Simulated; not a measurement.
Reactions of CH$_{4}$AlF (`F[CH2][AlH2]`).

Calculated with an electronic-structure code (gas phase, PBE0-D4/def2-TZVP geometries, no zero-point term in ΔE). CCSD(T)/CBS adds triple-zeta CCSD(T) − MP2 to the extrapolated MP2 energy (def2 sets, frozen cores). This one scheme is used for every species. Double bonds are as drawn, so ΔE can hold a change between cis and trans. DFT in def2-TZVPP. def2 core potentials past Kr. For I outer-core shells are correlated without core-valence functions, which leaves a few kJ/mol of doubt a bond. One conformer a species, not always the lowest.

```tsv
reaction	MP2/CBS(def2) (eV)	HF/CBS(def2) (eV)	ωB97M-V (eV)	B2PLYP (eV)	CCSD(T)/CBS(def2) (eV)
`F[CH2][AlH2]` + `FC[SiH2]O[SiH3]` → `F[CH2][AlH][O][SiH3]` + `FC[SiH3]`	-0.60	-0.53	-0.58	-0.62	-0.59
`F[CH2][AlH2]` + `C[SiH2]C(F)S` → `[CH3][AlH][CH2]F` + `FC([SiH3])S`	0.01	0.01	0.01	-0.02	0.00
`F[CH2][AlH2]` + `N=CF` → `N=[C](F)[AlH2]` + `CF`	-0.31	-0.28	-0.26	-0.28	-0.30
`F[CH2][AlH2]` + `CNC` → `CN(C)[CH2][AlH2]` + H–F	-0.64	-0.13	-0.40	-0.34	-0.52
`F[CH2][AlH2]` + `C=C=N` → `C=C=[N][AlH2]` + `CF`	-1.65	-1.71	-1.49	-1.60	-1.54
`F[CH2][AlH2]` + `CC/C=C/CC` → `CC/C=[CH]/[AlH2]` + `CCCF`	-0.48	-0.53	-0.46	-0.47	-0.47
`F[CH2][AlH2]` + `CC(C)C` → `CC(C)[CH2][AlH2]` + `CF`	-0.16	-0.06	-0.10	-0.08	-0.13
`F[CH2][AlH2]` + `F[Si](F)(F)I` → `F[CH2][AlH][I]` + `F[SiH](F)F`	-1.02	-1.07	-0.94	-1.00	-1.00
`F[CH2][AlH2]` + `CC(O)O` → `CC(O)[O][AlH2]` + `CF`	-1.73	-1.77	-1.64	-1.70	-1.68
`F[CH2][AlH2]` + NH₃ → `NCF` + `[AlH3]`	0.10	-0.07	0.06	0.04	0.09
```

Largest T1 diagnostic: 0.015, for `C=C=[N][AlH2]`.

Wall-clock times of runs on species here (2 to 18 atoms): PBE0-D4/def2-TZVPP single point (28 runs), 0.15 to 12 s each on 2 to 4 threads, plus one NVIDIA H100 GPU for one of the runs; PBE0-D4/def2-TZVP vibrational analysis (24 runs), 1.2 s to 8.3 min each on 2 to 4 threads. They ran on various AMD EPYC, Arm Neoverse and Intel Xeon processors (where recorded). Some hosts and some GPUs were shared, and the program was a development build.
